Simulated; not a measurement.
Basis sets compared for Cu(acac)(hfac) (C10H8CuF6O4). The state is a doublet with charge 0. Geometry PBE-D4/def2-SVP. The program on 2 threads of AMD EPYC 7R13 on a shared host and a share (18 GiB) of an NVIDIA H100 80GB HBM3; times are rough, and most runs start from earlier orbitals.

```xyz
29

C     2.269   -0.245   -1.803
C     2.825   -0.032   -3.194
C     3.088   -0.813   -0.802
C     2.650   -1.082    0.514
C     3.600   -1.715    1.507
C    -2.218    0.300    1.790
C    -2.757    0.141    3.231
C    -3.071    0.834    0.806
C    -2.633    1.007   -0.521
C    -3.617    1.604   -1.555
Cu    0.026   -0.029   -0.015
F    -2.006    0.861    4.086
F    -2.701   -1.152    3.604
F    -4.038    0.555    3.350
F    -3.788    0.746   -2.578
F    -3.122    2.757   -2.047
F    -4.830    1.865   -1.019
O     1.047    0.107   -1.654
O     1.480   -0.838    0.974
O    -1.019   -0.086    1.660
O    -1.497    0.735   -1.011
H     3.919   -0.175   -3.240
H     2.339   -0.746   -3.892
H     2.560    0.985   -3.545
H     4.123   -1.068   -1.064
H     3.177   -2.682    1.850
H     3.677   -1.068    2.404
H     4.607   -1.885    1.085
H    -4.091    1.122    1.077
```

Single mean-field runs in def2-TZVP are fitted with def2-universal-jkfit.

Binding counts from free atoms (C triplet, Cu doublet, F doublet, O triplet, H doublet) in the same basis, without a counterpoise term.

```csv
level,functions,energy (Eh),HOMO (eV),LUMO (eV),binding per atom (eV),wall time
PBE-D4/def2-SVP,351,-2923.7095,-5.35,-4.41,5.01,15 s
PBE0-D4/def2-SVP,351,-2923.7100,-7.00,-3.25,4.80,13 s
```

Question: Estimate the rows for PBE-D4/def2-TZVP (with forces), PBE0-D4/def2-TZVP.

Answer: 
```tsv
level	functions	energy (Eh)	HOMO (eV)	LUMO (eV)	binding per atom (eV)	wall time
PBE-D4/def2-TZVP (with forces)	713	-2925.4416	-5.48	-4.52	4.87	18 s
PBE0-D4/def2-TZVP	713	-2925.4304	-7.08	-3.11	4.68	17 s
```
